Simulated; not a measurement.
Values are calculated unless marked as measured or tabulated.
The fluorine ion F3+, configuration [He] 2s2 2p2.

Code: a radial shooting solver on a logarithmic mesh with Libxc functionals. Model: scalar-relativistic Kohn-Sham, PBE, spin-unpolarised, spherical densities, finite nucleus; Fermi nuclear charge, rms radius 2.8976 fm.

Energy parts (eV):
part                     energy
total                 -2595.770
kinetic                2596.161
electron-nucleus      -5813.198
Hartree                 849.232
exchange-correlation   -227.966

Orbitals (lengths in bohr, moments of r in powers of bohr):
| orbital | occ. | eigenvalue (eV) | <1/r> |
|---|---|---|---|
| 1s | 2 | -741.3608 | 8.639 |
| 2s | 2 | -91.2078 | 1.661 |
| 2p | 2 | -72.7607 | 1.568 |

The highest occupied level is 2p at -72.761 eV. Summed over all electrons, <r^2> = 3.604 bohr^2, which gives a Langevin (diamagnetic) susceptibility term of -2.85 x 10^-6 cm^3/mol. The density falls to 0.001 e/bohr^3 at r = 2.26 bohr. For comparison, the ionisation energy in NIST's Atomic Spectra Database is 87.18 eV (semi-empirical). In exact Kohn-Sham theory the highest level is minus the ionisation energy, but local and semilocal functionals leave it too shallow, through self-interaction and a potential that decays too fast; potentials with the right tail come closer. The electron density at the nucleus is 473.8 e/bohr^3 (large components only).

Beside tabulated values, note that spin-unpolarised runs miss the spin-polarisation part of the exchange energy of open shells.

Cost: the calculation behind this took 0.05 s of wall time on one thread (processor not recorded).
